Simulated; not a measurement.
The seaborgium ion Sg3+, 103 electrons, occupied as [Rn] 5f14 6d1 7p2 (not the ground configuration). Method: scalar-relativistic Kohn-Sham, r2SCAN, spin-unpolarised, spherical densities, finite nucleus; meta-GGA in the generalised Kohn-Sham scheme; Fermi nuclear charge, rms radius 5.97 fm (estimated from 0.836 A^(1/3) + 0.57 fm); computed with a radial shooting solver on a logarithmic mesh with Libxc functionals.

Unscreened Slater integrals over Kohn-Sham orbitals (eV).

| integral | value |
|---|---|
| F0(7p,7p) | 7.7113 |
| F2(7p,7p) | 4.3478 |
| F0(7p,6d) | 9.0471 |
| F2(7p,6d) | 3.5903 |
| G1(7p,6d) | 1.8039 |
| G3(7p,6d) | 1.4688 |
| F0(7p,5f) | 9.8775 |
| F2(7p,5f) | 1.6942 |
| G2(7p,5f) | 0.42270 |
| G4(7p,5f) | 0.38447 |
| F0(7p,6p) | 9.4969 |
| F2(7p,6p) | 2.6254 |
| G0(7p,6p) | 0.45126 |
| G2(7p,6p) | 0.64156 |
| F0(6d,6d) | 13.066 |
| F2(6d,6d) | 7.0248 |
| F4(6d,6d) | 4.7239 |
| F0(6d,5f) | 16.177 |
| F2(6d,5f) | 5.0424 |
| F4(6d,5f) | 2.5789 |
| G1(6d,5f) | 2.0583 |
| G3(6d,5f) | 1.7521 |
| G5(6d,5f) | 1.3843 |
| F0(6d,6p) | 14.934 |
| F2(6d,6p) | 7.3724 |
| G1(6d,6p) | 8.2403 |
| G3(6d,6p) | 5.2078 |
| F0(5f,5f) | 28.831 |
| F2(5f,5f) | 14.548 |
| F4(5f,5f) | 9.6158 |
| F6(5f,5f) | 7.1095 |
| F0(5f,6p) | 21.262 |
| F2(5f,6p) | 8.8625 |
| G2(5f,6p) | 4.8284 |
| G4(5f,6p) | 3.7336 |
| F0(6p,6p) | 18.337 |
| F2(6p,6p) | 10.093 |

Derived for the open shells (J is the average intra-shell exchange parameter used in DFT+U). 6d: Racah B = F2/49 - 5 F4/441 = 0.08980 eV, C = 35 F4/441 = 0.3749 eV, C/B = 4.17, F4/F2 = 0.672, J = (F2 + F4)/14 = 0.8392 eV. 7p: J = F2/5 = 0.8696 eV.

The calculation behind this took 0.17 s (wall time) on one thread of Arm Neoverse V2. The host was shared with other jobs, which can slow a run.
